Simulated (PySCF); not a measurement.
The aim was a calculation of C$_{4}$H$_{10}$Te, singlet, at a GFN2-xTB geometry (all electrons, no relativity) with CASSCF(4,5)/STO-3G (PySCF).

Here is a job for PySCF.
```python
from pyscf import gto, scf, mcscf
import numpy

mol = gto.M(
    atom='''
Te   -0.71331492    0.36877736    0.61235314
H    -1.38374428    1.23593133   -0.61807229
C     0.85258280   -0.44957834   -0.70067743
C     0.21247166   -1.23190104   -1.83389105
C     1.69900928    0.68282818   -1.25499441
C     1.70173068   -1.36880022    0.15979691
H     0.98412874   -1.66149461   -2.47431681
H    -0.41428697   -0.58609263   -2.44584833
H    -0.40055257   -2.04491679   -1.44983183
H     1.09578879    1.35967156   -1.85697450
H     2.16172342    1.25372779   -0.45232466
H     2.49226819    0.28178449   -1.88752891
H     2.15674485   -0.82185409    0.98378187
H     1.10367266   -2.17914964    0.57302918
H     2.50186646   -1.80932187   -0.43568072
''',
    basis='sto-3g',
    verbose=3,
)

mf = scf.RHF(mol)
mf.kernel()
mc = mcscf.CASSCF(mf, 58, 4)
mc.fix_spin_(ss=0.0)
mc.kernel()
occ = numpy.linalg.eigvalsh(mc.fcisolver.make_rdm1(mc.ci, mc.ncas, mc.nelecas))[::-1]
ss = mc.fcisolver.spin_square(mc.ci, mc.ncas, mc.nelecas)[0]
print('natural occupations', occ.round(4), ' <S^2>', round(ss, 4))
```

What the program printed (banner, timings and long lists left out):

```
converged SCF energy = -6702.58378385415
Traceback (most recent call last):
  File "input.py", line 30, in <module>
  File "site-packages/pyscf/mcscf/mc1step.py", line 870, in kernel
  File "site-packages/pyscf/mcscf/casci.py", line 878, in check_sanity
AssertionError
```

### Question
What went wrong, and how is it mended?

### Answer
The active space reaches past the basis. The run stops with an error: `AssertionError`. Mend: 5 orbitals.
```diff
 mf.kernel()
-mc = mcscf.CASSCF(mf, 58, 4)
+mc = mcscf.CASSCF(mf, 5, 4)
 mc.fix_spin_(ss=0.0)
```
The mended run converges to -6702.62099 Eh.
